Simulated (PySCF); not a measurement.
Ga(F)(OH)2(SH2) (FGaH₄O₂S), SMILES S.[F][Ga]([OH])[OH] (of its parts, which are bonded in the computed structure), neutral, multiplicity 1. Atoms are numbered in the order given.

```xyz
9

Ga     0.4563     0.0012    -0.2766
F      0.7972     1.5722     0.4736
O      1.5583    -1.3645     0.0772
H      2.1708    -1.1718     0.7990
O     -0.4875     0.0314    -1.8057
H     -0.1605    -0.6000    -2.4593
S     -1.7457    -0.1822     1.1526
H     -1.5937     1.1430     1.3892
H     -2.3741     0.0208    -0.0313
```
Charge 0, spin multiplicity 1.

The structure is a stationary point at B3LYP-D3(BJ)/def2-SVP. The structure was generated by enumeration; whether it is a known compound was not checked. Other conformers were not sampled.

Calculation: B3LYP-D3(BJ)/def2-SVP (PySCF).

Frequencies are harmonic and unscaled.

Computed vibrational spectrum:
```tsv
mode	ν (cm⁻¹)	IR (km/mol)	moving atoms (share of kinetic energy)
1	74	5.1	O 35 %, H 22 %, F 22 %, S 14 %
2	94	8.9	O 47 %, S 20 %, F 17 %, H 10 %
3	135	22.5	H 51 %, O 19 %, S 17 %
4	153	5.1	H 43 %, S 36 %, Ga 10 %
5	177	24.0	F 38 %, O 20 %, H 15 %, Ga 14 %, S 13 %
6	180	32.4	O 55 %, H 24 %, Ga 14 %
7	209	58.2	O 39 %, Ga 29 %, F 21 %, H 8 %
8	226	58.3	H 69 %, S 13 %
9	273	131.8	H 85 %, O 11 %
10	413	62.0	H 88 %
11	448	20.0	H 92 %
12	634	17.5	O 54 %, F 43 %
13	701	79.5	O 37 %, F 37 %, Ga 25 %
14	721	110.8	O 73 %, Ga 25 %
15	818	51.4	H 91 %
16	839	121.3	H 89 %, O 8 %
17	1193	0.1	H 97 %
18	2659	11.3	H 97 %
19	2680	13.0	H 97 %
20	3847	64.0	H 94 %
21	3849	51.1	H 94 %
```
